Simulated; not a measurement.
Species: Cs. Configuration: [Kr] 4d10 5s1 5p6 6s1 5d1 (not the ground configuration). All-electron calculation, Dirac Kohn-Sham, exchange-only B88, spin-unpolarised, spherical densities, finite nucleus; open shells fill j = l - 1/2 first; Fermi nuclear charge, rms radius 4.8041 fm. Program: a radial shooting solver on a logarithmic mesh with Libxc functionals.

Normalised radial functions P(r) = r R(r) (large component), r in bohr:

r           4d3/2    4d5/2    5d5/2
0.001246   0.0000   0.0000   0.0000
0.001702   0.0000   0.0000   0.0000
0.002325   0.0001   0.0000   0.0000
0.003176   0.0001   0.0001   0.0000
0.004339   0.0003   0.0002   0.0000
0.005927   0.0007   0.0005   0.0001
0.008162   0.0015   0.0012   0.0002
0.01115    0.0035   0.0029   0.0005
0.01523    0.0079   0.0068   0.0013
0.02081    0.0175   0.0155   0.0029
0.02843    0.0378   0.0344   0.0064
0.03884    0.0783   0.0726   0.0136
0.05307    0.1529   0.1444   0.0271
0.0725     0.2757   0.2640   0.0494
0.09904    0.4447   0.4313   0.0805
0.1353     0.6135   0.6025   0.1118
0.1848     0.6669   0.6648   0.1213
0.2525     0.4532   0.4657   0.0801
0.3478    -0.1022  -0.0763  -0.0255
0.4751    -0.7747  -0.7476  -0.1466
0.6491    -1.1877  -1.1741  -0.1951
0.8867    -1.1008  -1.1053  -0.1037
1.211     -0.6839  -0.6973   0.1006
1.655     -0.2840  -0.2948   0.3208
2.261     -0.0737  -0.0782   0.4599
3.089     -0.0106  -0.0116   0.4824
4.22      -0.0007  -0.0008   0.4203
5.765     0.0000  0.0000   0.3164
7.876     0.0000  0.0000   0.1999
10.76     0.0000  0.0000   0.1017
14.7      0.0000  0.0000   0.0393

4d3/2: eigenvalue -79.289 eV, 1 radial node at r = 0.331 bohr, <r> = 0.829 bohr, 90 % of the charge inside 1.25 bohr. 4d5/2: eigenvalue -76.994 eV, 1 radial node at r = 0.335 bohr, <r> = 0.840 bohr, 90 % of the charge inside 1.27 bohr. 5d5/2 (empty): eigenvalue -0.802 eV, 2 radial nodes at r = 0.326, 1.05 bohr, <r> = 4.42 bohr, 90 % of the charge inside 7.53 bohr.

The run behind this needed 0.2 s of wall time on one thread (processor not recorded).
